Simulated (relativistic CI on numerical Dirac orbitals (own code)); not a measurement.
## Lr LXXXVI: q coefficients and field-shift factors

Calculated at this level of theory: Dirac-Coulomb-Breit CI, separate exchange-only KLI orbitals for each configuration, derivatives by finite differences, unscaled Slater integrals, QED left out (own radial code, finite nucleus).

CI space (outside the closed core [Ne]): 3s²3p⁶, 3s²3p⁵3d, 3s²3p⁴3d², 3s3p⁶3d, 3p⁶3d², 3s3p⁵3d², 3s²3p⁴3d4s, 3s²3p⁵4s. Levels of other configurations are missing.

With x = (α/α₀)² − 1 an excitation energy changes as ω = ω₀ + qx; K = 2q/ω₀ is the relative enhancement. Terms are leading LS components, so labels can repeat. The field-shift factor is F = δν/δ⟨r²⟩ for the transition from the lowest level.

Lowest level 3s²3p⁶ ¹S0.

| Level | ω₀ (cm⁻¹) | q (cm⁻¹) | K | F (GHz/fm²) |
| --- | --- | --- | --- | --- |
| 3s²3p⁵3d ³P°0 | 3065627 | 333600 | 0.218 | 277 |
| 3s²3p⁵3d ³P°1 | 3222173 | 340600 | 0.211 | 289 |
| 3s²3p⁵3d ³F°3 | 3237709 | 303900 | 0.188 | 296 |
| 3s²3p⁵3d ³D°2 | 3296601 | 324800 | 0.197 | 289 |
| 3s²3p⁵3d ³F°4 | 6055073 | 3.335e+06 | 1.1 | 733 |
| 3s²3p⁵3d ¹D°2 | 6124953 | 3.36e+06 | 1.1 | 703 |
| 3s²3p⁴3d² ⁵D0 | 6241870 | 699600 | 0.224 | 651 |
| 3s²3p⁵3d ³D°3 | 6259365 | 3.362e+06 | 1.07 | 715 |
| 3s²3p⁴3d² ⁵D1 | 6360708 | 705800 | 0.222 | 640 |
| 3s²3p⁴3d² ³F3 | 6367917 | 674000 | 0.212 | 657 |
| 3s²3p⁴3d² ³F2 | 6408936 | 700000 | 0.218 | 637 |
| 3s²3p⁴3d² ³G4 | 6419725 | 654500 | 0.204 | 659 |
| 3s²3p⁴3d² ³F2 | 6585648 | 711200 | 0.216 | 628 |

At this charge energies of transitions that change n are usually good to better than 1 %, and those within a shell (Δn = 0) to a few per cent.
